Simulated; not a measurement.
Consider the substitution at a C–O bond: `C[O][Zn][O]C` + `C[SiH](N)O` → `CN[SiH](C)O` + `C[O][Zn][OH]`.

Calculated with an electronic-structure code (gas phase, PBE0-D4/def2-TZVP geometries, no zero-point term in ΔE). CCSD(T)/CBS adds triple-zeta CCSD(T) − MP2 to the extrapolated MP2 energy (def2 sets, frozen cores). Functionals use def2-TZVPP. B3LYP here is the variant with VWN-RPA as its local correlation; programs differ in this. Scalar relativity is left out up to krypton. Each species was taken in one conformer, which may not be the lowest.

`C[O][Zn][O]C`:

```xyz
11

C     1.125    1.239    2.172
O     0.283    0.163    1.858
Zn   -0.486   -0.119    0.296
O    -1.415   -0.441   -1.167
C    -0.981   -1.203   -2.259
H     1.448    1.133    3.213
H     2.030    1.268    1.550
H     0.624    2.212    2.081
H    -0.082   -0.791   -2.737
H    -1.776   -1.213   -3.013
H    -0.770   -2.248   -1.993
```

`C[SiH](N)O`:

Z-matrix (Å, degrees):
```
C
Si 1 1.862
H 1 1.092 2 110.2
H 1 1.094 2 111.2 3 119.4
H 1 1.093 2 111.4 3 -119.9
N 2 1.716 1 106.8 3 175.6
O 2 1.649 1 113.3 3 54.6
H 2 1.487 1 110.5 3 -59.5
H 6 1.006 2 120.4 1 21.4
H 6 1.007 2 121.6 1 170.4
H 7 0.959 2 115.6 1 73.3
```

`CN[SiH](C)O`:

Z-matrix (Å, degrees):
```
C
N 1 1.445
H 1 1.093 2 109.7
H 1 1.097 2 113.0 3 119.7
H 1 1.095 2 111.8 3 -118.3
Si 2 1.710 1 126.0 3 -15.6
H 2 1.006 1 114.6 3 175.3
O 6 1.653 2 112.0 1 65.8
C 6 1.857 2 114.4 1 -51.5
H 6 1.491 2 103.7 1 -173.8
H 8 0.958 6 115.8 2 50.0
H 9 1.093 6 110.8 2 57.8
H 9 1.092 6 110.8 2 177.3
H 9 1.092 6 110.8 2 -62.2
```

`C[O][Zn][OH]`:

```xyz
8

C    -1.065    0.606    0.951
O    -0.380   -0.573    0.629
Zn    0.745   -0.772   -0.713
O     1.792   -1.138   -2.087
H    -1.698    0.411    1.824
H    -1.721    0.954    0.142
H    -0.391    1.433    1.214
H     2.718   -0.921   -1.960
```

```csv
level,ΔE (kJ/mol),difference from CCSD(T)/CBS
BLYP-D4,-24.4,4.7
r2SCAN-D4,-24.4,4.7
B3LYP-D4,-25.0,4.1
r2SCAN0-D4,-25.8,3.3
PBE,-24.6,4.5
revPBE,-22.5,6.6
PBE0,-25.4,3.7
CAM-B3LYP,-22.6,6.5
RPA@PBE/def2-TZVPP,-25.5,3.6
HF/def2-SVP,-9.7,19.4
CCSD/def2-SVP,-17.3,11.8
CCSD(T)/def2-SVP,-17.5,11.6
HF/def2-TZVPP,-17.1,12.0
MP2/def2-TZVPP,-31.4,-2.3
MP2/CBS(def2),-33.2,-4.1
CCSD/CBS(def2),-28.4,0.7
CCSD(T)/CBS,-29.1,0
```

Largest T1 diagnostic among the species: 0.017.

Leaving LDA and LC-ωPBE aside and taking each functional with its dispersion term where it has one, the values, not all of them listed here, spread over 5.1 kJ/mol, from revPBE-D4 to B97M-V. LDA lies −4.8 kJ/mol from PBE without D4. In def2-TZVPP, CCSD(T) changes the Hartree–Fock value by −10.2 kJ/mol (the triples alone add −0.7 kJ/mol) and MP2 by −14.2 kJ/mol.

Wall times of runs on species here (8 to 14 atoms): BLYP-D4/def2-TZVPP single point (4 runs), 1.4 to 2.7 s each; PBE-D4/def2-TZVPP single point (4 runs), 1.8 to 3.2 s each; r2SCAN-D4/def2-TZVPP single point (4 runs), 3.3 to 6 s each; r2SCAN0-D4/def2-TZVPP single point (4 runs), 3.6 to 7 s each; PBE0-D4/def2-TZVP relaxation (4 runs), 19 s to 1.7 min each; CCSD(T)/def2-TZVPP single point (2 runs), 2.3 to 5.6 min each. They ran on 2 to 4 threads of Arm Neoverse V1 or Arm Neoverse V2 (where recorded). Some hosts were shared with other jobs. The program was a development build.
